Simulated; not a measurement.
Reactions of CH$_{4}$F$_{2}$Si, SMILES `C[SiH](F)F`.

Computed with an electronic-structure code on PBE0-D4/def2-TZVP structures; ΔE is electronic, products minus reactants. CBS: MP2 limit from def2 TZ/QZ plus the TZ coupled-cluster correction, frozen cores. This one scheme is used for every species, atoms too. Functionals use def2-TZVPP. No spin–orbit coupling; open shells (•) take unrestricted orbitals. For Br, Ge outer-core shells are correlated without core-valence functions, so the limit isn't a true one: a few kJ/mol of doubt a bond, and 10 to 20 or more in all where bonds break to atoms. Scalar relativity is left out up to krypton. One conformer a species, not always the lowest.

```csv
reaction,r2SCAN-D4 (eV),CCSD/CBS(def2) (eV),ωB97X-V (eV),CCSD(T)/CBS(def2) (eV)
`C[SiH](F)F` + `CCCC(=O)O` → `CCCC(=O)OC` + `F[SiH2]F`,1.05,1.02,0.98,1.02
`C[SiH](F)F` + `S[SiH2]Cl` → `F[SiH](F)S[SiH2]Cl` + CH₄,-0.64,-0.58,-0.59,-0.61
`C[SiH](F)F` + HBr → `C[SiH](F)Br` + H–F,0.57,0.55,0.58,0.52
`C[SiH](F)F` + H₂S → `C[SiH](F)S` + H–F,0.95,0.96,0.96,0.92
`C[SiH](F)F` + H• → `C[Si](F)F`• + H₂,-0.46,-0.31,-0.26,-0.31
`C[SiH](F)F` + CH₃NH₂ → `CN[SiH](C)F` + H–F,0.93,0.88,0.90,0.85
`C[SiH](F)F` + `N[BH][GeH3]` → `CN[BH][GeH3]` + `F[SiH2]F`,0.98,0.92,0.91,0.91
`C[SiH](F)F` + `C=N` → `C=N[SiH](F)F` + CH₄,-0.51,-0.49,-0.48,-0.49
`C[SiH](F)F` + `[CH3][AlH][OH]` → `[CH3][AlH][O][SiH](F)F` + CH₄,-1.49,-1.53,-1.47,-1.50
`C[SiH](F)F` + HCl → `C[SiH](F)Cl` + H–F,0.50,0.50,0.50,0.48
```

Largest T1 diagnostic: 0.013, for `C[Si](F)F`•.

Wall-clock times of runs on species here (2 to 17 atoms): PBE0-D4/def2-TZVPP single point (24 runs), 0.05 to 4.7 s each on 2 to 4 threads, plus one NVIDIA H100 GPU for 2 of the runs; PBE0-D4/def2-TZVP vibrational analysis (20 runs), 0.15 s to 3.5 min each on 2 to 4 threads. They ran on various AMD EPYC, Arm Neoverse and Intel Xeon processors (where recorded). Some hosts and some GPUs were shared with other jobs. The program was a development build.
